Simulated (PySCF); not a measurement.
# 15N chemical shifts

Level of theory: GFN2-xTB structure, GIAO PBE0/pcSseg-1 shieldings, in PySCF 2.14.0 with density-fitted response routines (fast rotation and ring inversion assumed for equivalent nuclei, relativity neglected, one conformer, gas phase).

Shieldings were converted by a linear fit to measured shifts: 15N: δ = -148.07 − 0.921σ (rms 6.3 ppm, 71 shifts vs CH3NO2, solution or neat liquid). Occasional misses reach two or three times the rms, and more in compound classes unlike the fitted ones.

Task: Give the 15N shifts of `CN([SiH3])C[SiH2]OC=O`, `CO[Si@](N)(C#N)[SiH2]C#N`, `N[Si@@H]1OCC[SiH2]CO1`, `C=C(C)[Si@@H](P)/C=C/[SiH2]N`, `CC(=O)O[SiH2]CN[SiH3]`, `N[Si@]1(P)CCC2(CC2)[SiH2]1`, `N[Si@H](C[SiH3])COC=O`.

Result: 
| compound | environment | δ (ppm) |
| --- | --- | --- |
| CN([SiH3])C[SiH2]OC=O | nitrogen bonded to 2 C, Si | -388.4 |
| [CH3:1][O:2][Si@:3]([NH2:4])([C:5]#[N:6])[SiH2:7][C:8]#[N:9] | N9: nitrile nitrogen | -53.2 |
| [CH3:1][O:2][Si@:3]([NH2:4])([C:5]#[N:6])[SiH2:7][C:8]#[N:9] | N6: nitrile nitrogen | -67.8 |
| [CH3:1][O:2][Si@:3]([NH2:4])([C:5]#[N:6])[SiH2:7][C:8]#[N:9] | N4: nitrogen bonded to Si, 2 H | -365.9 |
| N[Si@@H]1OCC[SiH2]CO1 | nitrogen bonded to Si, 2 H | -371.1 |
| C=C(C)[Si@@H](P)/C=C/[SiH2]N | nitrogen bonded to Si, 2 H | -388.7 |
| CC(=O)O[SiH2]CN[SiH3] | nitrogen bonded to C, Si, H | -395.6 |
| N[Si@]1(P)CCC2(CC2)[SiH2]1 | nitrogen bonded to Si, 2 H | -377.7 |
| N[Si@H](C[SiH3])COC=O | nitrogen bonded to Si, 2 H | -374.4 |

Task: Order these by 15N shift, lowest first.
A. C=C/C=C/CN([SiH3])[SiH2]P
B. C[Si@@H](CC#N)CC[SiH2]P
C. C1=NCC1

Result: A (-381.8 ppm, nitrogen bonded to C, 2 Si), B (-121.0 ppm, nitrile nitrogen), C (23.9 ppm, imine nitrogen).

Cost: 10 timed runs behind this (PBE0/pcSseg-1 NMR shielding; inputs of 9 to 23 atoms) needed 5.3 s to 1.8 min of wall time each (median 59 s), on one thread of various Arm Neoverse and Intel Xeon processors (where recorded). Some hosts were shared, so the times are rough.
